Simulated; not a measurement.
A set of 12 reactions (ligand exchange), with CCSD(T)/CBS values in kJ/mol:

```
                                                                          reaction      ΔE
                                          `NB(O)[TeH]` + `NCF` → `NB(O)NCF` + H₂Te   -38.6
                                 `C=C=N[SiH](F)F` + `BN` → `BN[SiH](F)F` + `C=C=N`    11.5
                           `[CH3][Y]([F])[Cl]` + CH₃OH → `C[O][Y]([CH3])[F]` + HCl    53.8
                                  `C[NH][AlH][NH2]` + H₂S → `C[NH][AlH][SH]` + NH₃   -29.0
                                    `Cl[SiH]1C[Se]1` + H–F → `F[SiH]1C[Se]1` + HCl   -32.8
                                           `BSBS` + `O[SiH3]` → `[SiH3]OBS` + `BS`   -62.8
                                     `C[O][Sn][S]C` + H₂S → `C[S][Sn][SH]` + CH₃OH   -51.6
                               `[SiH3][SiH2]BS` + `OBO` → `OBO[SiH2][SiH3]` + `BS`   -83.0
`C[NH][Zr]([NH]C)([NH]C)[NH]C` + `CNC` → `C[NH][Zr]([NH]C)([NH]C)[N](C)C` + CH₃NH₂    -6.4
             `[CH3][Mg][OH]` + `[SiH3]N[SiH3]` → `[OH][Mg][N]([SiH3])[SiH3]` + CH₄  -113.4
                                        `[SiH3]SB1BC1` + HI → `IB1BC1` + `[SiH3]S`    -1.3
                            `[CH3][Y]([F])[Cl]` + HCl → `[CH3][Y]([Cl])[Cl]` + H–F    -4.2
```

Gas-phase electronic energies from the program, PBE0-D4/def2-TZVP geometries. CCSD(T)/CBS is the MP2 limit (def2-TZVPP, def2-QZVPP) plus CCSD(T) − MP2 in def2-TZVPP, frozen cores. This one scheme is used for every species. Functionals use def2-TZVPP. B3LYP here is the variant with VWN-RPA as its local correlation; programs differ in this. Elements past krypton have def2 core potentials. For I, Mg, Se, Sn, Te, Y, Zr outer-core shells are correlated without core-valence functions, which leaves a few kJ/mol of doubt a bond. Scalar relativity is left out up to krypton. Each species was taken in one conformer, which may not be the lowest. Close contacts that the SMILES don't draw, and that count in the energies: H···B 1.43 Å in `IB1BC1`.

(1) Give the mean, mean absolute and largest difference (level minus CCSD(T)/CBS, kJ/mol) for: PBE-D4, r2SCAN-D4, PBE0-D4, ωB97X-V, B2PLYP, r2SCAN, PBE0, B3LYP, CCSD/def2-TZVPP, CCSD(T)/def2-TZVPP, HF/def2-QZVPP, SCS-MP2/def2-QZVPP, HF/CBS(def2), MP2/CBS(def2). (Estimate.)

The largest T1 diagnostic in the set is 0.016, for `C[O][Sn][S]C` (customary mark 0.02).

CCSD(T)/CBS is a level of theory with its own doubt, and the functionals carry their triple-zeta basis error, so these figures describe this set and don't rank the functionals.

Answers

(1) The calculation gave: 
| level | mean | mean absolute | largest |
| --- | --- | --- | --- |
| PBE-D4 | 4.6 | 7.1 | 22.0 |
| r2SCAN-D4 | 1.2 | 3.7 | 7.7 |
| PBE0-D4 | 2.4 | 5.1 | 14.8 |
| ωB97X-V | 1.4 | 4.2 | 9.8 |
| B2PLYP | 0.4 | 4.8 | 7.9 |
| r2SCAN | 1.3 | 3.8 | 8.2 |
| PBE0 | 2.8 | 5.4 | 14.0 |
| B3LYP | 1.6 | 6.9 | 12.3 |
| CCSD/def2-TZVPP | -1.4 | 3.2 | -8.1 |
| CCSD(T)/def2-TZVPP | -1.0 | 2.2 | -5.7 |
| HF/def2-QZVPP | -3.2 | 11.5 | -29.8 |
| SCS-MP2/def2-QZVPP | -1.0 | 2.9 | -10.2 |
| HF/CBS(def2) | -3.2 | 11.5 | -30.1 |
| MP2/CBS(def2) | -0.3 | 4.5 | -9.3 |

Wall times of runs on species here (2 to 28 atoms): PBE-D4/def2-TZVPP single point (41 runs), 0.2 to 12 s each on 2 to 4 threads, plus one NVIDIA H100 GPU for 2 of the runs; r2SCAN-D4/def2-TZVPP single point (41 runs), 0.45 to 14 s each on 2 to 4 threads, plus one NVIDIA H100 GPU for 2 of the runs; wB97X-V/def2-TZVPP single point (41 runs), 0.4 to 20 s each on 2 to 4 threads, plus one NVIDIA H100 GPU for 2 of the runs; MP2/def2-QZVPP single point (27 runs), 3.4 to 47 s each on 2 to 4 threads, plus one NVIDIA H100 GPU for 3 of the runs; CCSD(T)/def2-TZVPP single point (41 runs), 0.25 s to 6.9 min each on 2 to 4 threads, plus one NVIDIA H100 GPU for 6 of the runs; PBE0-D4/def2-TZVP vibrational analysis (35 runs), 1.2 s to 5.3 min each on 2 to 4 threads. They ran on various AMD EPYC, Arm Neoverse and Intel Xeon processors (where recorded). Some hosts and some GPUs were shared, and the program was a development build.
